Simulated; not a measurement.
Task: Cf3+, 95 electrons, occupied as [Rn] 5f9. Calculated with a radial shooting solver on a logarithmic mesh with Libxc functionals: Dirac Kohn-Sham, BLYP, spin-unpolarised, spherical densities, finite nucleus; open shells fill j = l - 1/2 first; Fermi nuclear charge, rms radius 5.84 fm (estimated from 0.836 A^(1/3) + 0.57 fm).

Spin-orbit splittings of the eigenvalues, e(l+1/2) - e(l-1/2), with zeta = 2 splitting/(2l+1) and mean radii in bohr:

shell  occ.  splitting (eV)  zeta (eV)  <r> j=l-1/2  <r> j=l+1/2
2p        6            5267       3511      0.04100      0.05208
3p        6            1234      822.4       0.1249       0.1448
3d       10           240.7      96.27       0.1244       0.1301
4p        6               ?          ?       0.2858       0.3240
4d       10           59.54      23.82       0.3183       0.3293
4f       14           16.32      4.662       0.3132       0.3185
5p        6           84.46      56.30       0.6086       0.6892
5d       10           12.58      5.031       0.7569       0.7846
5f        9           1.729     0.4940        1.116        1.149
6p        6           13.81      9.205        1.430        1.672

Estimate the 4p splitting.

Result: 331.8 eV (zeta = 221.2 eV).

Time and hardware: the run behind this needed 0.16 s on one thread (processor not recorded).
